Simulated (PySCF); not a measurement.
C2H4O3Ti

C2H4O3Ti is a small molecule, neutral, singlet. The structure, one conformer, was relaxed in the gas phase by PBE0-D3(BJ)/def2-SVP. No frequency run checks that it is a minimum.

SMILES: C#[C][Ti]([OH])([OH])[OH]

Coordinates in Å:
```
O1      0.164    1.696    1.055
Ti2     0.079    0.485   -0.230
O3     -1.294    0.782   -1.307
O4      1.594    0.409   -1.139
C5     -0.205   -1.343    0.647
C6     -0.374   -2.438    1.169
H7      0.883    2.167    1.485
H8     -2.084    1.326   -1.236
H9      1.799    0.291   -2.071
H10    -0.522   -3.401    1.628
```

Shieldings: GIAO PBE0/pcSseg-2. Shifts are against computed references at the same level: C TMS (σ 184.1 ppm), H TMS (σ 31.24 ppm). Core levels by delta-SCF with SCAN, pcX-2 on the ionised atom and pcseg-1 elsewhere, spin-free X2C; from the vacuum level, for chosen atoms.

Give the shieldings and core levels atom by atom.


| atoms | bonded to | σ (ppm) | δ (ppm) | core level (eV) |
| --- | --- | --- | --- | --- |
| O1 O3 O4 | 1 Ti + 1 H | -22.6 | - | 1s 537.97 |
| Ti2 | 1 C + 3 O | -206.5 | - | - |
| C5 | 1 C + 1 Ti | 44.4 | 139.7 | - |
| C6 | 1 C + 1 H | 96.1 | 88.0 | - |
| H7 H8 H9 | 1 O | 23.79 | 7.45 | - |
| H10 | 1 C | 29.62 | 1.63 | - |

Values are those of this one static structure; atoms that internal rotation interchanges would show their mean in an NMR spectrum.

Core levels of C5, C6 are left out, their hole states being strongly spin-contaminated.

By CAM-B3LYP/def2-SVPD (TDDFT singlets, Tamm-Dancoff triplets, ionisation by delta-SCF), where does absorption start, and what does vertical ionisation take?

The first singlet with intensity lies at 5.49 eV (f 0.132); what lies below it is dark. The lowest singlet lies at 4.62 eV (f 0.000), the strongest of the first 6 at 5.49 eV (f 0.132), the lowest triplet at 4.08 eV; vertical ionisation takes 9.94 eV.

Cost: 3 timed runs behind this (inputs of 10 atoms) took 24 s to 1.7 min of wall time each, on one thread of Intel Xeon Platinum 8259CL. For example: PBE0/pcSseg-2 NMR shielding, 69 s; TDDFT CAM-B3LYP/def2-SVPD, 1.7 min. This isn't a like-for-like benchmark. The hosts were shared with other jobs.
